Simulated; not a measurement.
Cl3+, configuration [Ne] 3s2 3p2.

All-electron calculation, Dirac Kohn-Sham, PBE, spin-unpolarised, spherical densities, finite nucleus; open shells are shared between the two j in proportion to 2j + 1; Fermi nuclear charge, rms radius 3.3654 fm. Program: a radial shooting solver on a logarithmic mesh with Libxc functionals.

Energy parts (eV):
| part | energy |
|---|---|
| total | -12478.636 |
| kinetic | 12546.350 |
| electron-nucleus | -29168.575 |
| Hartree | 4873.417 |
| exchange-correlation | -729.827 |

Orbitals (lengths in bohr, moments of r in powers of bohr; r(max) is where P^2 peaks; r(90%) holds 90 % of the orbital's charge):
| orbital | occ. | eigenvalue (eV) | r(90%) | <r^4> | <1/r> | r(max) |
|---|---|---|---|---|---|---|
| 1s1/2 | 2 | -2797.547 | 0.162 | 0.0003201 | 16.68 | 0.05946 |
| 2s1/2 | 2 | -297.5768 | 0.693 | 0.09797 | 3.319 | 0.3614 |
| 2p1/2 | 2 | -237.8223 | 0.671 | 0.08802 | 3.231 | 0.3000 |
| 2p3/2 | 4 | -236.1152 | 0.674 | 0.08977 | 3.207 | 0.3018 |
| 3s1/2 | 2 | -58.8744 | 2.07 | 7.766 | 0.9932 | 1.228 |
| 3p1/2 | 0.666667 | -45.2344 | 2.29 | 11.55 | 0.8952 | 1.306 |
| 3p3/2 | 1.33333 | -45.0501 | 2.30 | 11.70 | 0.8912 | 1.310 |
| 3d3/2 | 0 | -26.0131 | 2.90 | 28.96 | 0.6761 | 1.461 |
| 3d5/2 | 0 | -26.0018 | 2.90 | 29.01 | 0.6756 | 1.462 |
| 4s1/2 | 0 | -20.4662 | 4.67 | 206.4 | 0.4168 | 3.085 |

The highest occupied level is 3p3/2 at -45.050 eV. The electron density at the nucleus is 3601 e/bohr^3. The density falls to 0.001 e/bohr^3 at r = 3.05 bohr.

Time and hardware: the run behind this needed 0.07 s of wall time on one thread (processor not recorded).
